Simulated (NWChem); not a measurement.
Species: AlAsH₆; SMILES of its parts [AlH3].[AsH3]

```xyz
8

Al     0.0000     0.0000    -1.8554
H     -0.0195     1.5909    -2.0318
H      1.3875    -0.7785    -2.0318
H     -1.3680    -0.8123    -2.0318
As     0.0000     0.0000     0.7768
H     -1.1494     0.6308     1.5265
H      1.1210     0.6800     1.5265
H      0.0284    -1.3108     1.5265
```
Atoms are numbered in this order, from 1.

Computed with NWChem. Medium grid unless said otherwise, to which SCAN and Minnesota functionals are sensitive. The geometry was optimised at PBE0/def2-SVP.

Problem. What does the run give for M06-L/def2-SVP? Quantities: highest occupied level (eV); orbital gap (eV); dipole (D).

Solution. 
| Quantity | Result |
|---|---|
| highest occupied level (eV) | -6.93 |
| orbital gap (eV) | 6.33 |
| dipole (D) | 3.99 |
